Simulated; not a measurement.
F$_{3}$OSi, charge -1, singlet, geometry from GFN2-xTB (a state made from the parent by changing its charge) (a gas-phase anion, which may not be bound at this level); the program with CAM-B3LYP/STO-3G.

The input:
Input:
```yaml
crystal:
  periodic: [false, false, false]
  atoms:
    - {symbol: O, position_ang: [1.68604415, -0.18233265, 0.20883103]}
    - {symbol: Si, position_ang: [0.18845408, -0.02037985, 0.02334165]}
    - {symbol: F, position_ang: [-0.41733793, 1.45603699, -0.31194062]}
    - {symbol: F, position_ang: [-0.81254396, -0.40873416, 1.25069193]}
    - {symbol: F, position_ang: [-0.56197481, -0.85352738, -1.16068814]}
basis:
  gaussian:
    orbitals: STO-3G
hamiltonian:
  xc: cam_b3lyp
total_charge: -1
accuracy: high
```

Write the output that the program gives for this input, abridged.


```
Functional definition: CAM-B3LYP
599 factors; integrals over basis functions are off by at most 3.5e-8 eV
192 factors; integrals over basis functions are off by at most 5.8e-10 eV
mean field evaluation 1: about -17823.9330 eV, gradient 3.6e1 eV
mean field evaluation 2: about -17817.9841 eV, gradient 6.8e1 eV
mean field evaluation 4: about -17829.3249 eV, gradient 1.5e0 eV
mean field evaluation 8: about -17829.3468 eV, gradient 1.8e-2 eV
mean field evaluation 16: about -17829.3468 eV, gradient 1.3e-7 eV
mean field -17829.34683824 eV, -655.2164111400 hartree, gradient 2.1e-8 eV, S^2 0.000000; 0 other end points of the search recorded, 0 dependent functions left out
reference -17829.34684803 eV, -655.2164114996 hartree; 25, 25 occupied and 4, 4 virtual orbitals, 599 factors
Total energy: -17829.34684803 eV, -655.2164114996 hartree
```
